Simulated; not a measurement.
Results of a calculation; reference values are marked as such.
Species: C+. Configuration: [He] 2s2 2p1 (the NIST ground configuration).

Level of theory: scalar-relativistic Kohn-Sham, r2SCAN, spin-polarised, spherical densities, finite nucleus; open shells are filled with parallel spins first; meta-GGA in the generalised Kohn-Sham scheme; Fermi nuclear charge, rms radius 2.4702 fm (a radial shooting solver on a logarithmic mesh with Libxc functionals).

Energy parts (hartree):
total: -37.39797
kinetic: 37.32321
electron-nucleus: -84.90762
Hartree: 14.98502
exchange-correlation: -4.79859

Orbitals (lengths in bohr, moments of r in powers of bohr):
orbital  occ.  eigenvalue (hartree)     <r>   <1/r>    <r^2>
1s up       1             -10.75277  0.2700   5.655  0.09873
1s down     1             -10.72809  0.2691   5.666  0.09800
2s up       1              -1.00706   1.452  0.9889    2.503
2s down     1              -0.91655   1.485  0.9623    2.625
2p up       1              -0.65281   1.488  0.8796    2.753
2p down     0              -0.56805   1.542  0.8517    2.958

The highest occupied level is 2p up at -17.764 eV. The electron density at the nucleus is 131 e/bohr^3 (large components only).

Cost: the run behind this took 0.16 s (wall time) on one thread (processor not recorded).
